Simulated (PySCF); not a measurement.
Hs⁸⁸⁺: ionisation energy

Hs⁸⁸⁺ [Ar] 3d2 [3d3/2^2, M_J = 2] → Hs⁸⁹⁺ [Ar] 3d1 [3d3/2^1, M_J = 3/2], as a difference of total energies. Computed with PySCF 2.14 in an uncontracted even-tempered set (14 s from 40 bohr⁻², ratio 2.8; 13 p from 52 bohr⁻², ratio 2.8; 8 d from 52 bohr⁻², ratio 2.8; 3 f from 160 bohr⁻², ratio 3), with the two-component X2C-1e Hamiltonian. Correlated levels: [Ne] frozen; the 58 highest virtual spinors dropped. "Screened" scales the spin-orbit matrix elements by Boettger's factors to mimic the two-electron term; Breit and QED terms are absent.

```csv
method,ionisation energy (eV)
GHF (spin-free),13124.4
GMP2 (spin-free),13124.1
GHF (screened spin-orbit),13379.6
GMP2 (screened spin-orbit),13379.7
```

Breit and QED terms and the two-electron picture change are absent.

The spin-free rows relax to the high-spin LS determinant and lack the spin-orbit shift.

The labels give the starting determinants; with spin-orbit coupling the two ends relaxed to ⟨J²⟩ = 6.00, ⟨L²⟩ = 10.27, ⟨S²⟩ = 1.81 and ⟨J²⟩ = 3.75, ⟨L²⟩ = 6.36, ⟨S²⟩ = 1.11.

For comparison: 13400 ± 300 eV (theoretical estimate listed by NIST; NIST Atomic Spectra Database, ionization energies).
